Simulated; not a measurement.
Results of a calculation; reference values are marked as such.
Question: These are the eigenvalues of the occupied orbitals of an atom or ion with whole-number occupations (hartree). Level of theory: scalar-relativistic Kohn-Sham, exchange-only B88, spin-polarised, spherical densities, finite nucleus; Fermi nuclear charge, rms radius of each element as measured or else 0.836 A^(1/3) + 0.57 fm (a radial shooting solver on a logarithmic mesh with Libxc functionals).

| orbital | eigenvalue |
|---|---|
| 1s down | -5241.818 |
| 1s up | -5241.818 |
| 2s up | -1014.900 |
| 2s down | -1014.899 |
| 2p up | -816.3842 |
| 2p down | -816.3835 |
| 3s up | -264.6748 |
| 3s down | -264.6496 |
| 3p up | -210.6001 |
| 3p down | -210.5732 |
| 3d up | -169.5447 |
| 3d down | -169.5234 |
| 4s up | -72.31497 |
| 4s down | -72.29887 |
| 4p up | -54.70953 |
| 4p down | -54.69612 |
| 4d up | -39.07081 |
| 4d down | -39.05563 |
| 4f up | -23.25757 |
| 4f down | -23.23328 |
| 5s up | -18.46813 |
| 5s down | -18.38987 |
| 5p up | -12.81962 |
| 5p down | -12.72039 |
| 5d up | -7.45065 |
| 5d down | -7.33709 |
| 6p up | -2.95154 |
| 6p down | -2.87203 |
| 5f up | -2.49172 |
| 5f down | -2.37775 |
| 6f up | -0.75487 |

Which element is it, and in what charge state? The configuration may be excited. Open shells, if any, are filled with parallel spins first.

Answer: Z = 100, fermium, charge +4: Fm4+ in [Xe] 4f14 5d10 5f10 6p6 6f2. The list shows which subshells hold electrons but not how many an open one holds; the 1s level, -5241.8 hartree, gives Z - s = 102.4 by -(Z - s)^2/2, which with screening and relativity narrows Z to a few neighbours, and the depths of the outer levels then fix element, charge and occupations together.

The run behind this took 0.45 s of wall time on one thread (processor not recorded).
